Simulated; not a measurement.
`C[SiH](C)[SnH3]` + `CCN` → `CC[NH][SnH3]` + `C[SiH2]C`  (cleavage of the Sn–Si bond)

Program: an electronic-structure code. Geometries: PBE0-D4/def2-TZVP. ΔE: electronic, gas phase. CCSD(T)/CBS is the MP2 limit (def2-TZVPP, def2-QZVPP) plus CCSD(T) − MP2 in def2-TZVPP, frozen cores. Functionals use def2-TZVPP. Elements past krypton have def2 core potentials. For Sn outer-core shells are correlated without core-valence functions, which leaves a few kJ/mol of doubt a bond. Each species was taken in one conformer, which may not be the lowest.

Problem. Is it downhill or uphill in electronic energy at CCSD(T)/CBS, and by how much? (Best estimate.)

Solution. The program gave: Uphill: ΔE = +8.4 kcal/mol.

Problem. What do these levels give: PBE-D4, r2SCAN-D4, PBE0-D4, ωB97X-V, B2PLYP, PBE, HF/def2-TZVPP, MP2/def2-TZVPP, HF/def2-QZVPP, MP2/def2-QZVPP, HF/CBS(def2), CCSD/CBS(def2)? (An estimate is asked.)

Solution. Computed: PBE-D4 11.5, r2SCAN-D4 9.7, PBE0-D4 11.5, ωB97X-V 8.4, B2PLYP 7.9, PBE 11.3, HF/def2-TZVPP 6.5, MP2/def2-TZVPP 7.5, HF/def2-QZVPP 6.1, MP2/def2-QZVPP 7.7, HF/CBS(def2) 6.1, CCSD/CBS(def2) 8.5 kcal/mol.

Largest T1 diagnostic among the species: 0.012.

In def2-TZVPP, CCSD(T) changes the Hartree–Fock value by +1.4 kcal/mol (the triples alone add −0.1 kcal/mol) and MP2 changes it by +1.1 kcal/mol.

Wall-clock times of runs on species here (10 to 14 atoms): PBE0-D4/def2-TZVPP single point (4 runs), 1.2 to 3.5 s each on 2 to 4 threads, plus one NVIDIA H100 GPU for one of the runs; PBE0-D4/def2-TZVP vibrational analysis (3 runs), 47 s to 3.5 min each on 2 to 4 threads. They ran on AMD EPYC 7R13 or Arm Neoverse V2 (where recorded). Some hosts and some GPUs were shared with other jobs. The program was a development build.
